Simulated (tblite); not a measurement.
All values are computed: GFN2-xTB (tblite) harmonic vibrations without scaling, gas phase. The method is semi-empirical: single wavenumbers can be off by several per cent or more. Modes of hydrogen on germanium, silicon and sulfur can be 10 to 20 % off. One conformer each. Thermal functions are those of the rigid rotor and harmonic oscillator, without mixing of conformers.

Problem. Order these by their ideal-gas entropy at 298.15 K and 1 bar, highest first (cal/(mol K)).
A. `[SiH3][NH][GeH2][SH]`
B. `C([Si@H](S[SiH3])CC)(Cl)(Cl)Cl`
C. `C[Si@@H]1C[SiH2][C@@H]1C(F)F`
D. `FC(F)[C@@H]1CC[SiH2][SiH2]1`
E. `CC(C)c1cnnnc1Cl`
F. `C#C[SiH2]C([SiH3])([SiH3])C=O`

Solution. B (126.3), F (113.4), C (103.2), E (99.2), D (98.0), A (92.8).

```
                       SMILES  atoms  mass (u)  symmetry number  modes under 300 cm⁻¹  ZPE (kcal/mol)  S translation (cal/(mol K))  S rotation  S vibration      S    Cp
CC[Si@@H](S[SiH3])C(Cl)(Cl)Cl     18    237.90                1                    14            68.4                         42.3        32.0         52.0  126.3  52.1
C#C[SiH2]C([SiH3])([SiH3])C=O     18    158.00                1                    11            68.1                         41.1        30.1         42.2  113.4  50.3
 C[Si@@H]1C[SiH2][C@@H]1C(F)F     18    152.03                1                     7            79.4                         41.0        29.4         32.7  103.2  42.5
              CC(C)c1cnnnc1Cl     18    157.04                1                     8            85.1                         41.1        30.0         28.1   99.2  37.6
  FC(F)[C@@H]1CC[SiH2][SiH2]1     18    152.03                1                     6            79.9                         41.0        29.6         27.5   98.0  40.4
         [SiH3][NH][GeH2][SH]     11    154.93                1                     5            38.7                         41.0        28.1         23.6   92.8  31.6
```

Entropies and Cp are for 298.15 K and 1 bar.

Timing: 5 of the runs behind this (GFN2-xTB harmonic vibrations; inputs of 18 atoms) needed 0.68 to 5.8 s of wall time each (median 0.81 s), on one thread of various AMD EPYC, Arm Neoverse and Intel Xeon processors. The hosts were shared with other jobs.
